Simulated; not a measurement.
Saddle point of C$_{3}$H$_{8}$AlN, closed shell (CH₅Al ([CH3][AlH2]) + C₂H₃N (CC#N) → C₃H₈AlN ([CH3][C]([CH3])[N][AlH2]); bonds formed: C2–C6; dative contacts that become bonds: Al1–N5; bonds broken: Al1–C2), PBE0-D4/def2-TZVP structure:

```
13
angstrom
Al -0.9920 -1.2783 0.9341
C -0.3000 0.7530 0.8533
H -2.5616 -1.2026 0.7347
H -0.2783 -1.9037 2.2024
N -0.0661 -1.6683 -0.6927
C 0.2788 -0.5167 -0.6828
C 1.0661 0.4505 -1.4692
H -0.9162 0.7687 1.7684
H -0.7240 1.5146 0.2021
H 0.7057 1.0260 1.1671
H 1.8598 0.8908 -0.8661
H 0.4281 1.2541 -1.8383
H 1.4998 -0.0882 -2.3127
```

Energies are electronic, without zero-point energy. Barriers and step energies count from the start structure reached by relaxing down the imaginary mode; all methods use the PBE0-D4 structures, on which another method's saddle can fall below an end. Computed with an electronic-structure code (basis: def2-TZVPP, with def2-QZVPP for the basis limit); correlated methods freeze the cores. B3LYP uses VWN-RPA correlation. Extrapolation: Hartree–Fock as exp(−7.88 √X), correlation as X^−2.97.

```json
{"method": "SPW92", "barrier (kcal/mol)": "18.44", "step energy (kcal/mol)": "-14.08"}
{"method": "PBE-D4", "barrier (kcal/mol)": "?", "step energy (kcal/mol)": "-8.37"}
{"method": "BLYP-D4", "barrier (kcal/mol)": "26.97", "step energy (kcal/mol)": "-6.27"}
{"method": "r2SCAN-D4", "barrier (kcal/mol)": "?", "step energy (kcal/mol)": "-7.47"}
{"method": "B97M-V", "barrier (kcal/mol)": "28.00", "step energy (kcal/mol)": "-6.68"}
{"method": "PBE0-D4", "barrier (kcal/mol)": "?", "step energy (kcal/mol)": "-9.07"}
{"method": "B3LYP-D4", "barrier (kcal/mol)": "28.83", "step energy (kcal/mol)": "-7.02"}
{"method": "r2SCAN0-D4", "barrier (kcal/mol)": "25.60", "step energy (kcal/mol)": "-8.35"}
{"method": "BHLYP-D4", "barrier (kcal/mol)": "32.17", "step energy (kcal/mol)": "-7.46"}
{"method": "CAM-B3LYP-D4", "barrier (kcal/mol)": "30.50", "step energy (kcal/mol)": "-7.66"}
{"method": "wB97X-V", "barrier (kcal/mol)": "28.80", "step energy (kcal/mol)": "-7.32"}
{"method": "wB97M-V", "barrier (kcal/mol)": "28.22", "step energy (kcal/mol)": "-6.20"}
{"method": "B2PLYP", "barrier (kcal/mol)": "30.68", "step energy (kcal/mol)": "-4.55"}
{"method": "PBE-QIDH", "barrier (kcal/mol)": "27.95", "step energy (kcal/mol)": "-7.02"}
{"method": "RPA on PBE", "barrier (kcal/mol)": "27.19", "step energy (kcal/mol)": "-4.85"}
{"method": "HF", "barrier (kcal/mol)": "42.69", "step energy (kcal/mol)": "-2.63"}
{"method": "MP2", "barrier (kcal/mol)": "29.70", "step energy (kcal/mol)": "-3.19"}
{"method": "CCSD", "barrier (kcal/mol)": "32.63", "step energy (kcal/mol)": "-3.82"}
{"method": "CCSD(T)", "barrier (kcal/mol)": "29.69", "step energy (kcal/mol)": "-4.05"}
```

Problem. Fill in the withheld barriers. (Judge from chemistry; the value comes from the calculation.)

Solution. By the calculation: PBE-D4 22.85; PBE0-D4 25.19; r2SCAN-D4 23.54 kcal/mol. Each is the energy of the saddle less that of the start structure, by the same method.

For comparison, the barrier by CCSD(T) at an estimated basis limit (MP2 extrapolated from triple and quadruple zeta, plus CCSD(T) − MP2 in triple zeta) is 28.69 kcal/mol.

T1 diagnostic: at most 0.015.

Labels in which every atom is bracketed show which atoms are joined, not bond orders.

For scale, one of the runs: CCSD(T)/def2-TZVPP, 278 basis functions, launched by `dft run in.yaml --threads 8 --pin off --events-out ev --progress --plain --max-ram 19148MiB`. Hardware: 8 CPU threads of an Intel Xeon Platinum 8488C, shared host. Wall time 57 s; peak host memory 7.8 GiB.
